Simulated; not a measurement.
Reactions of C2H6OSe, SMILES `CC(O)[SeH]`.

Program: an electronic-structure code. Geometries: PBE0-D4/def2-TZVP. ΔE: electronic, gas phase. CCSD(T)/CBS is the MP2 limit (def2-TZVPP, def2-QZVPP) plus CCSD(T) − MP2 in def2-TZVPP, frozen cores. This one scheme is used for every species. Elements past krypton have def2 core potentials. For Ge, Se, Sn outer-core shells are correlated without core-valence functions, which leaves a few kJ/mol of doubt a bond. Scalar relativity is left out up to krypton. Each species was taken in one conformer, which may not be the lowest.

(1) Order these by ΔE at CCSD(T)/CBS, lowest first. (Estimate.)
A. `CC(O)[SeH]` + `CC=O` → `CC(=O)[SeH]` + `CCO`
B. `CC(O)[SeH]` + `BN` → `BNC(C)O` + H₂Se
C. `CC(O)[SeH]` + `OCO` → `OC(O)[SeH]` + `CCO`
D. `CC(O)[SeH]` + `[Cl][SnH2][Cl]` → `[Cl][SnH]([Cl])[SeH]` + `CCO`
E. `CC(O)[SeH]` + `[CH2]1[CH2][GeH2]1` → `[SeH][CH]1[CH2][GeH2]1` + `CCO`
F. `CC(O)[SeH]` + `N[SiH2]F` → `CN[SiH2]F` + `OC[SeH]`
G. `CC(O)[SeH]` + H₂ → `CCO` + H₂Se

Largest T1 diagnostic: 0.014, for `CC=O`.

## Answers

(1) D (-126.2 kJ/mol), G (-60.7 kJ/mol), A (-37.9 kJ/mol), B (-14.5 kJ/mol), E (-2.5 kJ/mol), C (+12.4 kJ/mol), F (+46.8 kJ/mol).

Wall times of runs on species here (2 to 13 atoms): PBE0-D4/def2-TZVPP single point (17 runs), 0.05 to 4.2 s each; PBE0-D4/def2-TZVP vibrational analysis (13 runs), 0.15 s to 3.2 min each. They ran on 2 to 4 threads of various AMD EPYC, Arm Neoverse and Intel Xeon processors (where recorded). Some hosts were shared, so the times are rough. The program was a development build.
